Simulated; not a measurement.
Input file:

```yaml
crystal:
  periodic: [false, false, false]
  atoms:
    - { symbol: Ge, position_ang: [-0.16144, -0.298817, 0.394429] }
    - { symbol: Ge, position_ang: [0.084876, -0.298872, 2.828695] }
    - { symbol: H, position_ang: [-0.59171, -1.60992, 3.300481] }
    - { symbol: H, position_ang: [1.587891, -0.295311, 3.164779] }
    - { symbol: H, position_ang: [-0.653895, 0.934095, 3.390323] }
    - { symbol: Cl, position_ang: [1.582733, -1.018703, -0.701255] }
    - { symbol: Cl, position_ang: [-0.573143, 1.714032, -0.458986] }
    - { symbol: O, position_ang: [-1.560629, -1.32193, -0.036962] }
    - { symbol: H, position_ang: [-1.660279, -1.409069, -1.0057] }
    - { symbol: Cl, position_ang: [1.986682, 2.706426, 1.791028] }
    - { symbol: H, position_ang: [1.056215, 2.629669, 0.868468] }
basis:
  gaussian: { orbitals: def2-SVP }
hamiltonian:
  xc: pbe
neb:
  order_check: false
  images: 7
  f_tol: 0.05
  max_iterations: 60
  spring: 0.5
  final_atoms:
    - { symbol: Ge, position_ang: [0.41231649, -0.02568184, -0.96755211] }
    - { symbol: Ge, position_ang: [-0.08306764, 0.48262781, 3.5564139] }
    - { symbol: H, position_ang: [-1.0702294, 0.22737113, 2.37702923] }
    - { symbol: H, position_ang: [1.13763448, -0.45346073, 3.40209395] }
    - { symbol: H, position_ang: [-0.83605266, 0.17547547, 4.87334796] }
    - { symbol: Cl, position_ang: [1.47851797, -1.14538283, -2.45039656] }
    - { symbol: Cl, position_ang: [-1.05066091, 1.2351592, -1.92886816] }
    - { symbol: O, position_ang: [-0.34063915, -1.21191018, 0.10685345] }
    - { symbol: H, position_ang: [-0.67050871, -0.7749323, 0.92350831] }
    - { symbol: Cl, position_ang: [1.76797403, 1.25730465, 0.13322104] }
    - { symbol: H, position_ang: [0.3520165, 1.96502963, 3.509649] }
  initial_path:
    images:
      - { positions_ang: [[-0.16144, -0.298817, 0.394429], [0.084876, -0.298872, 2.828695], [-0.59171, -1.60992, 3.300481], [1.587891, -0.295311, 3.164779], [-0.653895, 0.934095, 3.390323], [1.582733, -1.018703, -0.701255], [-0.573143, 1.714032, -0.458986], [-1.560629, -1.32193, -0.036962], [-1.660279, -1.409069, -1.0057], [1.986682, 2.706426, 1.791028], [1.056215, 2.629669, 0.868468]] }
      - { positions_ang: [[-0.13710198, -0.20500851, 0.29568709], [0.0831113, -0.24749849, 2.80665718], [-0.7666333, -1.34601799, 3.30085047], [1.48351628, -0.50094707, 3.15848524], [-0.3817565, 1.02461993, 3.37454969], [1.68416259, -0.73425663, -0.73740634], [-0.7143745, 1.76842276, -0.48717101], [-1.40390951, -1.32333422, -0.18617193], [-1.58271762, -1.51665205, -0.72153615], [1.81649714, 2.53351163, 1.55471863], [1.01650711, 2.27876062, 1.17663713]] }
      - { positions_ang: [[-0.11276397, -0.11120001, 0.19694518], [0.0813466, -0.19612499, 2.78461937], [-0.9415566, -1.08211597, 3.30121994], [1.37914156, -0.70658314, 3.15219148], [-0.109618, 1.11514486, 3.35877638], [1.78559218, -0.44981025, -0.77355769], [-0.855606, 1.82281353, -0.51535602], [-1.24719003, -1.32473843, -0.33538187], [-1.50515625, -1.62423509, -0.43737229], [1.64631229, 2.36059726, 1.31840925], [0.97679922, 1.92785224, 1.48480626]] }
      - { positions_ang: [[-0.08842595, -0.01739152, 0.09820327], [0.07958191, -0.14475148, 2.76258155], [-1.11647991, -0.81821396, 3.30158941], [1.27476684, -0.91221922, 3.14589771], [0.1625205, 1.2056698, 3.34300308], [1.88702177, -0.16536388, -0.80970903], [-0.99683751, 1.87720429, -0.54354103], [-1.09047054, -1.32614265, -0.4845918], [-1.42759487, -1.73181814, -0.15320844], [1.47612743, 2.18768289, 1.08209988], [0.93709133, 1.57694386, 1.79297539]] }
      - { positions_ang: [[-0.06408794, 0.07641698, -0.00053864], [0.07781721, -0.09337797, 2.74054374], [-1.29140321, -0.55431194, 3.30195888], [1.17039213, -1.11785529, 3.13960395], [0.43465899, 1.29619473, 3.32722977], [1.98845136, 0.11908249, -0.84586037], [-1.13806901, 1.93159506, -0.57172603], [-0.93375106, -1.32754686, -0.63380173], [-1.35003349, -1.83940119, 0.13095541], [1.30594258, 2.01476851, 0.84579051], [0.89738344, 1.22603548, 2.10114452]] }
      - { positions_ang: [[0.05501317, 0.05089227, -0.24229201], [0.037596, 0.05062347, 2.94451128], [-1.23610976, -0.35889118, 3.07072647], [1.16220272, -0.95175665, 3.20522645], [0.11698108, 1.01601491, 3.71375931], [1.86096802, -0.19703384, -1.24699442], [-1.11621699, 1.75748609, -0.91101157], [-0.78547308, -1.29863769, -0.44863794], [-1.1801523, -1.57328397, 0.32909364], [1.42145044, 1.82540255, 0.66764814], [0.7610417, 1.41078402, 2.45327064]] }
      - { positions_ang: [[0.17411428, 0.02536757, -0.48404537], [-0.00262522, 0.19462492, 3.14847882], [-1.1808163, -0.16347041, 2.83949406], [1.15401331, -0.78565801, 3.27084895], [-0.20069683, 0.7358351, 4.10028886], [1.73348467, -0.51315017, -1.64812847], [-1.09436496, 1.58337713, -1.2502971], [-0.6371951, -1.26972852, -0.26347414], [-1.0102711, -1.30716674, 0.52723186], [1.5369583, 1.63603658, 0.48950577], [0.62469997, 1.59553256, 2.80539676]] }
      - { positions_ang: [[0.29321538, -0.00015714, -0.72579874], [-0.04284643, 0.33862637, 3.35244636], [-1.12552285, 0.03195036, 2.60826164], [1.1458239, -0.61955937, 3.33647145], [-0.51837475, 0.45565528, 4.48681841], [1.60600132, -0.8292665, -2.04926252], [-1.07251294, 1.40926816, -1.58958263], [-0.48891713, -1.24081935, -0.07831035], [-0.84038991, -1.04104952, 0.72537008], [1.65246616, 1.44667062, 0.31136341], [0.48835824, 1.78028109, 3.15752288]] }
      - { positions_ang: [[0.41231649, -0.02568184, -0.96755211], [-0.08306764, 0.48262781, 3.5564139], [-1.0702294, 0.22737113, 2.37702923], [1.13763448, -0.45346073, 3.40209395], [-0.83605266, 0.17547547, 4.87334796], [1.47851797, -1.14538283, -2.45039656], [-1.05066091, 1.2351592, -1.92886816], [-0.34063915, -1.21191018, 0.10685345], [-0.67050871, -0.7749323, 0.92350831], [1.76797403, 1.25730465, 0.13322104], [0.3520165, 1.96502963, 3.509649]] }
```

Launched with:

```bash
$ dft run input.yaml --threads 4 --pin off --max-ram 5120MiB --backend cpu --events-out ev --progress --plain --runs-dir out
```

Hardware: 4 threads of Intel(R) Xeon(R) 6975P-C (Granite Rapids), with other jobs on the host.

Question: Roughly how long does this run take, and how much memory?

Answer: 4.1 min, with a peak of 0.29 GiB, for 32 band iterations.
